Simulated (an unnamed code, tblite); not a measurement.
Isomers of Ge3Se3 (singlet), found by a short tight-binding search and relaxed with PBE0-D4/def2-SVP in the unnamed code.

The xTB rows come from tblite. B3LYP takes the VWN-RPA correlation. Correlated methods freeze 54 core orbitals; core or outer-core shells of Ge, Se are correlated, in sets that lack core-valence functions.

Other spin states were run for one of them alone.

A:

```xyz
6

Ge   -0.6711   -0.9396   -1.1205
Ge    1.2654    1.9385   -0.8728
Ge   -0.0291   -0.1332    1.6033
Se   -1.3326   -2.0411    0.9182
Se   -1.0238    1.5302   -0.2114
Se    1.7911   -0.3548   -0.3167
```

B:

```xyz
6

Ge    0.1596    1.0023   -1.1423
Ge    1.7635   -1.5472    0.2746
Ge   -1.4431    0.6704    1.7557
Se    0.6755   -1.3468   -1.7592
Se   -2.1858    0.5951   -0.4366
Se    1.0302    0.6262    1.3078
```

Task: Estimate which lies lowest at each level, and how far above it the others are (kJ/mol).

Result: 
| level | A | B |
| --- | --- | --- |
| GFN1-xTB | 19.4 | 0.0 |
| GFN2-xTB | 0.0 | 1.9 |
| HF/def2-TZVP | 0.0 | 3.4 |
| PBE-D4/def2-TZVP | 0.0 | 26.2 |
| r2SCAN-D4/def2-TZVP | 0.0 | 21.6 |
| B3LYP-D4/def2-TZVP | 0.0 | 13.7 |
| PBE0-D4/def2-TZVP | 0.0 | 27.8 |
| ωB97X-V/def2-TZVP | 0.0 | 25.2 |
| MP2/def2-TZVP | 0.0 | 34.4 |
Point groups (tolerance 0.1 Å): A C2v, B Cs. Lower isomers may exist.

Timing (inputs of 6 atoms), on Arm Neoverse V2: wB97X-V/def2-TZVP single point in the unnamed code (2 runs), 30 to 31 s each on 4 threads. The times give a sense of scale. The hosts were shared, and the unnamed code was a development build.
